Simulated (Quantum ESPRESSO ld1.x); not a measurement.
Values are calculated unless marked as measured or tabulated.
The nobelium ion No53+, 49 electrons, occupied as [Kr] 4d10 4f3 (the NIST ground configuration). Level of theory: scalar-relativistic Kohn-Sham, LDA (Slater exchange, Perdew-Zunger correlation), spin-unpolarised, spherical densities, point nucleus (ld1.x of Quantum ESPRESSO 7.5).

Normalised radial functions P(r) = r R(r), r in bohr:

r               3s
0.0007952   0.6940
0.001131    0.8377
0.001621    0.9932
0.002323    1.1385
0.003303    1.2363
0.004734    1.2328
0.006785    1.0421
0.009726    0.5744
0.01383    -0.1859
0.01982    -1.1404
0.02841    -1.8337
0.0404     -1.5836
0.0579      0.0310
0.083       2.2444
0.119       3.1951
0.1691      2.1790
0.2424      0.6970
0.3475      0.0864
0.4941      0.0033
0.7082      0.0000

3s: eigenvalue -10207.1 eV, 2 radial nodes at r = 0.0128, 0.0576 bohr, <r> = 0.125 bohr, 90 % of the charge inside 0.184 bohr.

The calculation behind this took 1.7 s of wall time on one thread (processor not recorded).
